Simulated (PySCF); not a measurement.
States of one metal complex from SC-NEVPT2 in the d shell, PySCF, above the ground state:

```
2S+1  degeneracy  energy / cm⁻¹  f (electric dipole)
   5           1              0                    –
   5           1            269                    0
   5           1           4333              6.0e-08
   5           1           5348              1.3e-04
   5           1           5402              1.4e-04
   3           1          16476                    –
   3           1          16527                    –
   3           1          17375                    –
   3           1          20067                    –
   3           1          20111                    –
   3           1          20332                    –
   3           1          20367                    –
```

Question: Which of these complexes, all computed at model or optimised geometries, gave the data?
A. Cr(SH)2 (d4, linear)
B. [CrCl4]2- (d4, tetrahedral)
C. [CrCl5]3- (d4, square pyramidal)
D. [Fe(NCS)4]2- (d6, tetrahedral)

Answer: D. [Fe(NCS)4]2- (d6, tetrahedral) has 5E-like, then 5E-like at 269, 5T2-like at 4333 cm⁻¹ (NEVPT2). The others: [CrCl5]3- (d4, square pyramidal) has 5B1, then 5A1 at 6899, 5B2 at 9156 cm⁻¹ (NEVPT2); Cr(SH)2 (d4, linear) has 5Bg, then 5Ag at 2910, 5Ag at 5520 cm⁻¹ (NEVPT2); [CrCl4]2- (d4, tetrahedral) has 5T2, then 5E at 3583, 3T1 at 15048 cm⁻¹ (NEVPT2).

On [Fe(NCS)4]2-: 5E-like (269 cm⁻¹) lies within 300 cm⁻¹ of 5E-like at NEVPT2 level, inside the method's error: they are parts of one split term, whose order is undecided. NEVPT2 lifts 5T2-like from 3679 to 4333 cm⁻¹; on the d shell alone such lifts tend to overshoot.

Timing: 4 timed runs behind this (inputs of 5 to 13 atoms) took 6.3 to 49 s of wall time each, on one thread of various Arm Neoverse and Intel Xeon processors. The hosts were shared with other jobs, which can slow a run.
